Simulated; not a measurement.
GeC₆⁺. The state is a doublet with charge 1. Geometry PBE0-D4/def2-SVP; atoms count from 1.

Cartesian coordinates in Å:
```
Ge -2.0751 0.6821 -0.7764
C -1.1970 0.2299 0.9402
C 1.4285 -0.3966 -0.0843
C -0.0865 -0.1455 1.4432
C 1.1733 -0.4725 1.1747
C 0.9874 -0.1278 -1.3005
C -0.2304 0.2303 -1.3970
```

Another isomer (doublet) lies 0.43 eV lower at PBE0-D4/def2-TZVP; other spin states weren't run for this one.

Q: Estimate the Mulliken populations from the PBE0/def2-TZVP orbitals of the program.

A: 
| atom | charge (e) | spin (α − β) |
| --- | --- | --- |
| Ge1 | 0.62 | 0.00 |
| C2 | -0.04 | 0.63 |
| C3 | 0.18 | -0.05 |
| C4 | 0.09 | -0.14 |
| C5 | 0.09 | 0.42 |
| C6 | 0.03 | -0.04 |
| C7 | 0.03 | 0.17 |
Mulliken values depend strongly on the basis.

Q: Where does the spin sit?

A: Summed by element: Ge 0.00, C 1.00, of 1 unpaired in all. Largest on single atoms: C2 0.63, C5 0.42, C7 0.17.

Q: And the Mayer bond orders between heavy atoms (over 0.3)?

A: Ge1–C2 0.78 (1.98 Å); Ge1–C7 0.69 (2.00 Å); C2–C4 2.12 (1.28 Å); C3–C5 1.84 (1.29 Å); C3–C6 1.53 (1.32 Å); C4–C5 1.52 (1.33 Å); C6–C7 2.22 (1.27 Å).
